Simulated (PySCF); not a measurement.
Match the calculated data to a structure.

All candidates are C6H10O.

| technique | computed result |
| --- | --- |
| Triplet | lowest triplet excitation (Tamm–Dancoff): 4.24 eV [TDA PBE0/def2-SVPD] |
| Dipole | 1.25 D [PBE0/def2-SVPD] |
| UV, first state | lowest singlet excitation: 6.39 eV (194 nm, f = 0.017) [TDDFT PBE0/def2-SVPD] |
| Rotational structure | rotational constants A, B, C: 8.139, 1.522, 1.363 GHz [GFN2-xTB] |
| NMR, other nuclei | isotropic shieldings of nuclei other than C and H, by class: 284 (1 O) ppm [GIAO PBE0/pcSseg-1] |
| 13C NMR | chemical shifts (computed TMS as zero) by class: 150.5 (1 C), 115.1 (1 C), 73.2 (1 C), 57.7 (1 C), 40.9 (2 C) ppm [GIAO PBE0/pcSseg-1] |
| 1H NMR | chemical shifts (computed TMS as zero) by class: 5.31 (2 H), 3.78 (1 H), 3.37 (3 H), 2.95 (2 H), 2.82 (2 H) ppm [GIAO PBE0/pcSseg-1] |
| UV, strongest line | among the 6 lowest singlet transitions: S2 at 6.79 eV (183 nm, f = 0.202) [TDDFT PBE0/def2-SVPD] |

The electronic properties come from PySCF, for the isolated species, density fitting. Levels stand in brackets. The structure is a single GFN2-xTB conformer in the gas phase; no vibrational or solvent corrections. NMR values are class means; diastereotopic atoms form classes of their own.

**Question.** Which candidate is it?
A. `O=CC1CCCC1`
B. `CC1=CCCCO1`
C. `C=C/C=C\OCC`
D. `CCC1=CCCO1`
E. `C=C1CC(OC)C1`

**Answer.** E. It is `C=C1CC(OC)C1`. Numbering: `[CH2:1]=[C:2]1[CH2:3][CH:4]([O:5][CH3:6])[CH2:7]1`. Its formula, C6H10O, gives 2 degrees of unsaturation: 1 ring and 1 π bond in the structure found. 6 carbons fall into 5 classes; from least to most shielded: fully substituted alkene carbon [C2] (150.5 ppm), terminal =CH2 carbon [C1] (115.1 ppm), ring sp3 carbon bound to oxygen [C4] (73.2 ppm), methoxy carbon [C6] (57.7 ppm), allylic carbon [C3/C7] (40.9 ppm, 2 C). Hydrogen classes from least to most shielded: 2 H on a terminal =CH2 carbon, C1 (5.31 ppm), 1 H on an sp3 carbon bound to oxygen, C4 (3.78 ppm), 3 H on a methoxy carbon, C6 (3.37 ppm, a mean of values up to 0.7 ppm apart in this geometry), 2 H on 2 allylic carbons, C3/C7 (2.95 ppm), 2 H on 2 allylic carbons, C3/C7 (2.82 ppm). The other shieldings belong to: 284 ppm, ether oxygen [O5]. The optimised geometry has point group C1 and is an asymmetric top.

The others, at the same levels:
- `C=C/C=C\OCC` fails: it has 6 carbon classes against 5; its computed 13C shifts are 153.4 (1 C), 138.5 (1 C), 117.5 (1 C), 114.9 (1 C), 70.5 (1 C), 17.6 (1 C) ppm, 1H shifts are 7.14 (1 H), 6.16 (1 H), 5.30 (1 H), 5.19 (1 H), 5.14 (1 H), 3.93 (2 H), 1.40 (3 H) ppm and smallest rotational constant is 0.970 GHz (against 1.363 GHz).
- `O=CC1CCCC1` fails: it has 4 carbon classes against 5; its computed 13C shifts are 205.4 (1 C), 54.0 (1 C), 30.6 (2 C), 27.3 (2 C) ppm, 1H shifts are 9.91 (1 H), 2.64 (1 H), 2.09 (2 H), 1.71 (2 H), 1.58 (2 H), 1.51 (2 H) ppm and lowest singlet excitation is 4.39 eV (282 nm, f = 0.000) (against 6.39 eV).
- `CC1=CCCCO1` fails: it has 6 carbon classes against 5; its computed 13C shifts are 159.8 (1 C), 100.2 (1 C), 68.5 (1 C), 25.5 (1 C), 25.1 (1 C), 23.6 (1 C) ppm, 1H shifts are 4.69 (1 H), 4.11 (2 H), 2.10 (2 H), 1.80 (3 H), 1.62 (2 H) ppm and rotational constant A is 4.819 GHz (against 8.139 GHz).
- `CCC1=CCCO1` fails: it has 6 carbon classes against 5; its computed 13C shifts are 170.6 (1 C), 96.2 (1 C), 71.4 (1 C), 35.0 (1 C), 26.4 (1 C), 17.2 (1 C) ppm, 1H shifts are 4.63 (1 H), 4.53 (2 H), 2.88 (2 H), 2.11 (2 H), 1.12 (3 H) ppm and rotational constant A is 5.925 GHz (against 8.139 GHz).

Each candidate is one conformer, not necessarily the lowest. The conformers computed, where there is a choice (atom-mapped SMILES and torsion angles):
- `[CH2:1]=[C:2]1[CH2:3][CH:4]([O:5][CH3:6])[CH2:7]1`: C3–C4–O5–C6 -179°
- `[CH2:1]=[CH:2]/[CH:3]=[CH:4]\[O:5][CH2:6][CH3:7]`: C1–C2–C3–C4 180°, C3–C4–O5–C6 175°, C4–O5–C6–C7 173°
- `[CH3:1][CH2:2][C:3]1=[CH:4][CH2:5][CH2:6][O:7]1`: C1–C2–C3–C4 98°

The conformers of `O=CC1CCCC1` and `CC1=CCCCO1` aren't listed.

Run times: 8 timed runs behind this (inputs of 17 atoms) needed 13 to 59 s of wall time each (median 22 s), on one thread of various AMD EPYC, Arm Neoverse and Intel Xeon processors (where recorded). For example: TDDFT PBE0/def2-SVPD (2 runs), 18 to 22 s each; PBE0/pcSseg-1 NMR shielding (5 runs), 13 to 59 s each. This isn't a like-for-like benchmark. Some hosts were shared, so the times are rough.
